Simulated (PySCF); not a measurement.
# Substituent chemical shifts

Parent skeleton `[CH2:1]=[C:2]1[CH2:3][CH2:4][N:5]([CH3:6])[SiH2:7]1`; one hydrogen on atom 3 is replaced by X. Hydrogens on one atom are averaged.

[PySCF 2.14: geometry from GFN2-xTB; shielding tensors at PBE0/pcSseg-1 (GIAO); no relativistic terms; equivalent nuclei averaged; one conformer; in vacuum]

Chemical shifts δ = σref − σ; 13C (σref 186.93), 29Si (σref 349.16), 1H (σref 31.72) vs TMS; 15N (σref 267.73) against NH3, all at this level.

Parent (X = H): C1 131.7, C2 158.1, C3 41.5, C4 58.1, N5 30.9, C6 37.6, Si7 -38.0, H(C1) 6.01, H(C3) 2.72 ppm. Effects are Δδ = δ(X) − δ(H), positive for deshielding.

(1) Order these by the shift of H(C1), most shielded first.
A. X = CONH2
B. X = CH2F
C. X = CH2NH2

(2) Order these by the shift of C4, most shielded first.
A. X = CONH2
B. X = CH2F
C. X = ethynyl

Results:

(1) C (+0.02 ppm), B (+0.14 ppm), A (+0.27 ppm).

(2) B (+0.0 ppm), A (+3.0 ppm), C (+6.9 ppm).

Experimental scales use liquid or dissolved standards, which lie at an offset from isolated NH3 (liquid NH3: subtract about 20 ppm).

Time and hardware: 7 timed runs behind this (PBE0/pcSseg-1 NMR shielding; inputs of 18 to 23 atoms) took 43 s to 1.8 min of wall time each (median 81 s), on one thread of Arm Neoverse N1. The hosts were shared with other jobs.
